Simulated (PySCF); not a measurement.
Input for PySCF, with NO⁻ run as a closed-shell singlet. Its ground state is a triplet, like that of isoelectronic O₂, so the energy, orbital levels and gap here are those of an excited state:
```python
from pyscf import gto, scf, dft, solvent

mol = gto.Mole()
mol.atom = '''
    N    -0.00000000   -0.00000000   -0.69049314
    O     0.00000000    0.00000000    0.60418149
'''
mol.basis = '6-31g'
mol.charge = -1
mol.verbose = 3
mol.build()

mf = dft.RKS(mol)
mf.xc = 'm062x'
mf = mf.PCM()
mf.with_solvent.method = 'IEF-PCM'
mf.with_solvent.eps = 2.3741
mf.kernel()
```

Q: Give the HOMO-LUMO gap at the level PySCF with M062X/6-31G, IEF-PCM(toluene).

A: 5.24 eV

Q: Predict the HOMO energy from M062X/6-31G, IEF-PCM(toluene).

A: -0.86 eV

Q: Predict the number of basis functions from M062X/6-31G, IEF-PCM(toluene).

A: 18

Q: Give the total energy at the level M062X/6-31G, IEF-PCM(toluene).

A: -129.7936 Eh

Q: Give the Mulliken (on the basis functions themselves) charges in atom order at the level M062X/6-31G, IEF-PCM(toluene).

A: N1 -0.42, O2 -0.58

Q: What is the computed nuclear repulsion energy (M062X/6-31G, IEF-PCM(toluene))?

A: 22.8891 Eh
